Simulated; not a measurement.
Born–Oppenheimer molecular dynamics of C2H4ClFSi (9 atoms, charge 0, multiplicity 1). It starts from a relaxed structure.

Level of theory: RKS PBE-D4/STO-3G.

| Quantity | Value |
| --- | --- |
| ensemble | NVT, Nosé–Hoover chain |
| time step | 0.5 fs |
| steps asked | 600 |
| set temperature | 1000 K |
| thermostat | time constant 300 fs, chain length 5 |
| temperature schedule | 150 steps to 1000 K, then 450 steps to 10 K |
| seed | 41219 |

Frames 2.5 fs apart, positions in Å, forces in eV/Å.

Velocities at 25.0 fs (Å/ps):

```
F -2.19 -4.61 -0.55
C -2.12 -5.28 10.27
Cl -0.94 1.60 -0.10
C -2.46 4.87 -6.62
Si 3.21 1.19 -5.00
H 18.41 28.03 23.41
H 4.10 11.16 4.16
H 5.66 -18.55 31.27
H 11.36 -18.40 50.70
```

```xyz
9
Properties=species:S:1:pos:R:3:forces:R:3 time_fs=25.0 energy_less_start_eV=0.366 T=599
F -1.382 -1.396 1.065 0.49 -0.50 -0.73
C -1.322 -0.140 0.560 -2.29 -0.59 2.26
Cl -2.832 0.746 1.181 -0.27 0.25 -0.15
C -0.354 0.554 -0.003 2.85 1.40 -1.14
Si 1.312 -0.200 -0.548 0.13 0.19 -1.38
H -0.499 1.675 -0.034 0.11 -1.13 -0.38
H 2.434 0.681 -0.277 -0.15 0.19 0.42
H 1.642 -1.528 -0.058 -0.38 0.02 0.45
H 1.414 -0.361 -2.024 -0.49 0.17 0.64
9
Properties=species:S:1:pos:R:3:forces:R:3 time_fs=27.5 energy_less_start_eV=0.458 T=499
F -1.387 -1.409 1.063 0.44 -0.91 -0.51
C -1.331 -0.153 0.590 -0.25 1.51 0.55
Cl -2.835 0.750 1.181 -0.33 0.21 0.01
C -0.354 0.569 -0.021 1.32 -0.04 0.17
Si 1.320 -0.197 -0.560 0.25 -0.34 2.82
H -0.452 1.702 0.012 -0.15 -1.36 -0.46
H 2.437 0.711 -0.256 -0.45 -0.12 0.20
H 1.642 -1.559 0.027 -0.60 1.28 -0.17
H 1.429 -0.405 -1.910 -0.23 -0.23 -2.61
9
Properties=species:S:1:pos:R:3:forces:R:3 time_fs=30.0 energy_less_start_eV=0.419 T=542
F -1.390 -1.424 1.059 0.35 -0.93 -0.39
C -1.342 -0.159 0.623 1.54 2.78 -0.92
Cl -2.838 0.755 1.181 -0.41 0.20 0.15
C -0.347 0.583 -0.039 0.05 -3.38 1.22
Si 1.329 -0.195 -0.568 -0.15 -0.23 2.57
H -0.414 1.660 0.032 -0.46 0.78 -0.39
H 2.414 0.736 -0.223 -0.35 -0.17 -0.02
H 1.608 -1.520 0.104 -0.44 1.13 -0.34
H 1.430 -0.461 -1.929 -0.13 -0.17 -1.88
9
Properties=species:S:1:pos:R:3:forces:R:3 time_fs=32.5 energy_less_start_eV=0.391 T=573
F -1.393 -1.442 1.054 0.28 -0.19 -0.49
C -1.346 -0.151 0.652 2.34 2.34 -1.53
Cl -2.842 0.760 1.181 -0.45 0.21 0.25
C -0.340 0.581 -0.051 -0.66 -3.75 1.72
Si 1.337 -0.193 -0.570 -0.92 0.18 -0.86
H -0.403 1.655 0.028 -0.50 0.97 -0.37
H 2.372 0.752 -0.190 0.09 0.07 -0.13
H 1.549 -1.419 0.164 -0.02 -0.26 0.14
H 1.423 -0.523 -2.049 -0.15 0.44 1.26
9
Properties=species:S:1:pos:R:3:forces:R:3 time_fs=35.0 energy_less_start_eV=0.518 T=435
F -1.394 -1.461 1.047 0.27 1.02 -0.65
C -1.338 -0.133 0.673 2.13 0.67 -1.38
Cl -2.847 0.765 1.181 -0.37 0.19 0.27
C -0.336 0.562 -0.054 -0.91 -0.86 1.71
Si 1.343 -0.191 -0.574 -1.48 0.61 -2.11
H -0.419 1.694 0.001 -0.27 -1.21 -0.46
H 2.335 0.771 -0.166 0.38 0.24 -0.21
H 1.488 -1.333 0.232 0.30 -1.29 0.56
H 1.406 -0.562 -2.106 -0.05 0.64 2.26
9
Properties=species:S:1:pos:R:3:forces:R:3 time_fs=37.5 energy_less_start_eV=0.365 T=603
F -1.394 -1.476 1.038 0.33 2.15 -0.72
C -1.320 -0.111 0.688 1.06 -1.31 -0.74
Cl -2.852 0.771 1.182 -0.13 0.11 0.21
C -0.337 0.538 -0.050 -0.44 0.40 0.98
Si 1.347 -0.188 -0.582 -1.41 0.04 0.23
H -0.452 1.673 -0.052 -0.10 -1.31 -0.35
H 2.318 0.803 -0.154 0.23 0.03 -0.38
H 1.443 -1.313 0.326 0.37 -0.43 -0.29
H 1.387 -0.566 -2.037 0.09 0.32 1.05
9
Properties=species:S:1:pos:R:3:forces:R:3 time_fs=40.0 energy_less_start_eV=0.487 T=469
F -1.394 -1.485 1.027 0.43 2.79 -0.62
C -1.297 -0.095 0.699 -0.55 -2.95 0.14
Cl -2.857 0.777 1.183 0.22 -0.01 0.11
C -0.339 0.515 -0.040 0.72 -0.41 -0.01
Si 1.347 -0.184 -0.588 -1.22 0.07 4.55
H -0.493 1.585 -0.126 -0.19 0.81 -0.32
H 2.315 0.837 -0.165 -0.04 -0.27 -0.51
H 1.421 -1.319 0.404 0.43 0.53 -1.21
H 1.373 -0.553 -1.916 0.19 -0.56 -2.13
9
Properties=species:S:1:pos:R:3:forces:R:3 time_fs=42.5 energy_less_start_eV=0.507 T=448
F -1.392 -1.485 1.013 0.49 2.71 -0.33
C -1.276 -0.094 0.710 -1.92 -3.55 0.77
Cl -2.862 0.782 1.184 0.54 -0.18 -0.01
C -0.338 0.491 -0.030 1.44 0.42 -0.93
Si 1.345 -0.180 -0.586 -1.06 0.03 4.42
H -0.544 1.535 -0.219 -0.11 0.99 -0.21
H 2.311 0.856 -0.205 -0.04 -0.25 -0.43
H 1.425 -1.298 0.413 0.51 0.43 -1.11
H 1.370 -0.570 -1.907 0.14 -0.60 -2.17
9
Properties=species:S:1:pos:R:3:forces:R:3 time_fs=45.0 energy_less_start_eV=0.362 T=608
F -1.388 -1.477 0.999 0.41 1.75 0.14
C -1.265 -0.110 0.725 -2.10 -2.48 0.42
Cl -2.866 0.788 1.186 0.76 -0.35 -0.08
C -0.330 0.469 -0.025 0.62 2.54 -1.54
Si 1.340 -0.177 -0.576 -0.89 -0.26 -0.18
H -0.599 1.532 -0.321 0.41 -0.93 0.49
H 2.306 0.861 -0.270 0.18 0.04 -0.20
H 1.459 -1.257 0.362 0.62 -0.66 -0.02
H 1.374 -0.617 -2.010 -0.01 0.34 0.98
9
Properties=species:S:1:pos:R:3:forces:R:3 time_fs=47.5 energy_less_start_eV=0.461 T=500
F -1.383 -1.463 0.986 0.20 -0.13 0.72
C -1.264 -0.138 0.742 -1.06 0.18 -0.89
Cl -2.869 0.793 1.187 0.89 -0.51 -0.13
C -0.319 0.459 -0.027 -0.77 1.85 -0.79
Si 1.334 -0.173 -0.565 -0.45 -0.24 -2.51
H -0.632 1.485 -0.397 0.49 -0.80 0.74
H 2.311 0.868 -0.347 0.22 0.16 -0.02
H 1.531 -1.254 0.307 0.63 -1.25 0.70
H 1.378 -0.648 -2.067 -0.15 0.74 2.18
9
Properties=species:S:1:pos:R:3:forces:R:3 time_fs=50.0 energy_less_start_eV=0.423 T=541
F -1.378 -1.450 0.974 -0.05 -2.44 1.27
C -1.268 -0.165 0.755 0.10 3.28 -2.20
Cl -2.871 0.797 1.188 0.95 -0.65 -0.16
C -0.312 0.458 -0.032 -1.40 -0.91 0.89
Si 1.326 -0.171 -0.558 0.66 -1.00 -1.21
H -0.639 1.401 -0.433 -0.10 1.27 0.10
H 2.326 0.883 -0.425 -0.09 -0.06 0.11
H 1.638 -1.314 0.287 0.17 0.04 -0.01
H 1.373 -0.637 -2.003 -0.24 0.45 1.21
9
Properties=species:S:1:pos:R:3:forces:R:3 time_fs=52.5 energy_less_start_eV=0.613 T=334
F -1.373 -1.444 0.967 -0.20 -3.65 1.55
C -1.272 -0.176 0.756 0.42 4.68 -2.61
Cl -2.870 0.799 1.189 0.96 -0.72 -0.17
C -0.312 0.452 -0.034 -1.74 -1.08 1.23
Si 1.320 -0.170 -0.555 1.74 -0.98 1.99
H -0.649 1.382 -0.460 -0.07 1.28 0.13
H 2.337 0.895 -0.497 -0.38 -0.24 0.25
H 1.754 -1.373 0.267 -0.44 1.23 -0.57
H 1.355 -0.603 -1.877 -0.28 -0.52 -1.80
```

Of the whole run (300 fs, mean temperature of the second half 561 K): The conserved energy stayed within 0.62 meV per atom of its start (net change 0.17 meV per atom), so the integration is sound. The schedule's set-point averaged 340 K over the second half and the system 561 K, so it lags behind the ramp. A run of 0.3 ps of so small a system gives no equilibrium averages. Limits of this set-up: minimal basis.

The run took 8 min on 1 thread of Intel(R) Xeon(R) 6975P-C (Granite Rapids), on a shared host, peak memory 0.1 GiB.
